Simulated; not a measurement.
Reactions of `B[Se]C=C`.

Computed with an electronic-structure code on PBE0-D4/def2-TZVP structures; ΔE is electronic, products minus reactants. CCSD(T)/CBS adds triple-zeta CCSD(T) − MP2 to the extrapolated MP2 energy (def2 sets, frozen cores). This one scheme is used for every species. Double bonds are as drawn, so ΔE can hold a change between cis and trans. DFT in def2-TZVPP. For Ge, Se outer-core shells are correlated without core-valence functions, which leaves a few kJ/mol of doubt a bond. Scalar relativity is left out up to krypton. Each species was taken in one conformer, which may not be the lowest.

```json
{"reaction": "`B[Se]C=C` + CH₃OH → `C=C[Se]CO` + BH₃", "HF/CBS(def2) (kJ/mol)": "128", "ωB97M-V (kJ/mol)": "131", "CCSD(T)/CBS(def2) (kJ/mol)": "135"}
{"reaction": "`B[Se]C=C` + `CC[SiH2]F` → `C=C[Se]CC` + `B[SiH2]F`", "HF/CBS(def2) (kJ/mol)": "155", "ωB97M-V (kJ/mol)": "161", "CCSD(T)/CBS(def2) (kJ/mol)": "159"}
{"reaction": "`B[Se]C=C` + `O[SiH3]` → `C=C[Se][SiH2]O` + BH₃", "HF/CBS(def2) (kJ/mol)": "29", "ωB97M-V (kJ/mol)": "31", "CCSD(T)/CBS(def2) (kJ/mol)": "34"}
{"reaction": "`B[Se]C=C` + `CCO` → `C=COCC` + `B[SeH]`", "HF/CBS(def2) (kJ/mol)": "-3", "ωB97M-V (kJ/mol)": "1", "CCSD(T)/CBS(def2) (kJ/mol)": "10"}
{"reaction": "`B[Se]C=C` + `NC(O)S[SiH3]` → `B[Se]C(N)O` + `C=CS[SiH3]`", "HF/CBS(def2) (kJ/mol)": "18", "ωB97M-V (kJ/mol)": "8", "CCSD(T)/CBS(def2) (kJ/mol)": "8"}
{"reaction": "`B[Se]C=C` + GeH₄ → `C=C[Se][GeH3]` + BH₃", "HF/CBS(def2) (kJ/mol)": "33", "ωB97M-V (kJ/mol)": "51", "CCSD(T)/CBS(def2) (kJ/mol)": "52"}
{"reaction": "`B[Se]C=C` + `CC[SiH2][SiH3]` → `B[SiH2][SiH3]` + `C=C[Se]CC`", "HF/CBS(def2) (kJ/mol)": "138", "ωB97M-V (kJ/mol)": "139", "CCSD(T)/CBS(def2) (kJ/mol)": "138"}
{"reaction": "`B[Se]C=C` + `C[SiH2]C=N` → `B[Se][SiH2]C` + `C=CC=N`", "HF/CBS(def2) (kJ/mol)": "-100", "ωB97M-V (kJ/mol)": "-94", "CCSD(T)/CBS(def2) (kJ/mol)": "-95"}
{"reaction": "`B[Se]C=C` + `OBO` → `C=COBO` + `B[SeH]`", "HF/CBS(def2) (kJ/mol)": "27", "ωB97M-V (kJ/mol)": "38", "CCSD(T)/CBS(def2) (kJ/mol)": "45"}
{"reaction": "`B[Se]C=C` + `O/C=C/[SiH2][SiH3]` → `B[Se][SiH2][SiH3]` + `C=C/C=C\\O`", "HF/CBS(def2) (kJ/mol)": "-78", "ωB97M-V (kJ/mol)": "-73", "CCSD(T)/CBS(def2) (kJ/mol)": "-77"}
```

Largest T1 diagnostic: 0.014, for `B[SiH2][SiH3]`.

Wall times of runs on species here (4 to 14 atoms): PBE0-D4/def2-TZVPP single point (27 runs), 0.45 to 9.5 s each on 2 to 4 threads, plus one NVIDIA H100 GPU for one of the runs; wB97M-V/def2-TZVPP single point (27 runs), 1.5 to 25 s each on 2 to 4 threads, plus one NVIDIA H100 GPU for one of the runs; PBE0-D4/def2-TZVP relaxation (27 runs), 2 s to 2.5 min each on 2 to 4 threads, plus one NVIDIA H100 GPU for 3 of the runs; PBE0-D4/def2-TZVP vibrational analysis (19 runs), 3.5 s to 8.1 min each on 2 to 4 threads, plus one NVIDIA H100 GPU for one of the runs. They ran on various AMD EPYC, Arm Neoverse and Intel Xeon processors (where recorded). Some hosts and some GPUs were shared, and the program was a development build.
